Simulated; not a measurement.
Reaction (redistribution): `FCO[SiH2]F` + `[CH3][In]([F])[SeH]` → `FCO[SiH2][SeH]` + `[CH3][In]([F])[F]`

Isolated molecules relaxed with PBE0-D4/def2-TZVP; ΔE leaves out vibrations. CBS: MP2 limit from def2 TZ/QZ plus the TZ coupled-cluster correction, frozen cores. Functionals use def2-TZVPP. def2 core potentials past Kr. For In, Se outer-core shells are correlated without core-valence functions, which leaves a few kJ/mol of doubt a bond. Scalar relativity is left out up to krypton. One conformer a species, not always the lowest.

```csv
level,ΔE (kcal/mol)
PBE-D4,27.6
PBE0-D4,30.1
ωB97M-V,31.1
MP2/def2-TZVPP,32.8
HF/def2-QZVPP,36.2
MP2/def2-QZVPP,32.3
MP2/CBS(def2),32.0
CCSD/CBS(def2),32.3
```

Q: What does CCSD(T)/CBS give? (Best estimate.)

A: The calculation gave: +31.5 kcal/mol. The listed levels differ from it by -3.9, -1.4, -0.4, 1.3, 4.7, 0.8, 0.5, 0.8 kcal/mol.

Largest T1 diagnostic among the species: 0.016.

The D4 term adds −1.1 kcal/mol with B3LYP and −0.6 kcal/mol with PBE0; it sums over pairs of atoms, weighted by their polarisabilities, and B3LYP, whose exchange is more repulsive, gets the larger term. In def2-TZVPP, CCSD(T) changes the Hartree–Fock value by −3.9 kcal/mol (the triples alone add −0.8 kcal/mol) and MP2 changes it by −3.4 kcal/mol. From PBE to PBE0 (25 % exact exchange), in def2-TZVPP and without D4, ΔE moves by +2.4 kcal/mol.

B3LYP here is the variant with VWN-RPA as its local correlation; programs differ in this.

CCSD(T)/CBS has its own doubt, a few kJ/mol and more with outer-core shells, so smaller differences from it don't rank the levels.

Wall-clock times of runs on species here (7 to 10 atoms): PBE-D4/def2-TZVPP single point (4 runs), 1.4 to 2.4 s each; B97M-V/def2-TZVPP single point (3 runs), 4.5 to 9 s each; PBE0-D4/def2-TZVP relaxation (4 runs), 14 to 40 s each; CCSD(T)/def2-TZVPP single point (4 runs), 54 s to 2.7 min each. They ran on 4 threads of Arm Neoverse V1 or Intel Xeon at 2.6 GHz (where recorded). Some hosts were shared, so the times are rough. The program was a development build.
